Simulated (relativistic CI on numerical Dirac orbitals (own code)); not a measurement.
# Sensitivity of the levels of No77+ to α and to the nuclear radius

Method of calculation: Dirac-Coulomb-Breit CI, separate exchange-only KLI orbitals for each configuration, derivatives by finite differences, unscaled Slater integrals, QED left out (own radial code, finite nucleus).

CI space (outside the closed core [Ne]): 3s²3p⁶3d⁷, 3s²3p⁵3d⁸, 3s²3p⁴3d⁹, 3s3p⁶3d⁸, 3p⁶3d⁹, 3s3p⁵3d⁹, 3s²3p⁶3d⁶4s, 3s²3p⁶3d⁶4p. Levels of other configurations are missing.

With x = (α/α₀)² − 1 an excitation energy changes as ω = ω₀ + qx; K = 2q/ω₀ is the relative enhancement. Terms are leading LS components, so labels can repeat. The field-shift factor is F = δν/δ⟨r²⟩ for the transition from the lowest level.

Lowest level 3s²3p⁶3d⁷ ⁴F9/2.

```
            Level  ω₀ (cm⁻¹)   q (cm⁻¹)  F (GHz/fm²)
  3s²3p⁶3d⁷ ²P3/2     169914      30420         1.04
  3s²3p⁶3d⁷ ²D5/2     272132      42350         9.21
  3s²3p⁶3d⁷ ⁴F7/2    2503603  2.652e+06          356
  3s²3p⁶3d⁷ ⁴F9/2    2567229  2.626e+06          356
  3s²3p⁶3d⁷ ⁴P3/2    2635316  2.672e+06          360
 3s²3p⁶3d⁷ ²H11/2    2662621  2.608e+06          359
  3s²3p⁶3d⁷ ⁴P5/2    2665510  2.669e+06          360
  3s²3p⁶3d⁷ ²P1/2    2671014  2.664e+06          355
  3s²3p⁶3d⁷ ²F7/2    2774997  2.647e+06          361
  3s²3p⁶3d⁷ ²F5/2    2819425  2.653e+06          362
  3s²3p⁶3d⁷ ²D3/2    3062937  2.681e+06          372
  3s²3p⁶3d⁷ ⁴F5/2    5085525  5.301e+06          713
  3s²3p⁶3d⁷ ⁴P3/2    5147083  5.314e+06          712
  3s²3p⁶3d⁷ ²H9/2    5177636  5.265e+06          715
  3s²3p⁶3d⁷ ²G7/2    5209684  5.271e+06          712
  3s²3p⁶3d⁷ ⁴P1/2    5212283  5.308e+06          710
  3s²3p⁶3d⁷ ²D5/2    5536870  5.318e+06          724
3s²3p⁵3d⁸ ⁴G°11/2    6811421  3.057e+06          680
 3s²3p⁵3d⁸ ²D°5/2    6963319  3.083e+06          671
 3s²3p⁵3d⁸ ²F°7/2    6979377  3.082e+06          668
 3s²3p⁵3d⁸ ⁴F°9/2    7043783  3.071e+06          684
 3s²3p⁵3d⁸ ²P°1/2    7208033  3.106e+06          691
 3s²3p⁵3d⁸ ²F°7/2    7375752  3.113e+06          691
```

At this charge energies of transitions that change n are usually good to better than 1 %, and those within a shell (Δn = 0) to a few per cent.

Q: Which transition from the lowest level has the largest |K|?

A: 3s²3p⁶3d⁷ ⁴F7/2 at 2503603 cm⁻¹, K = 2.12.
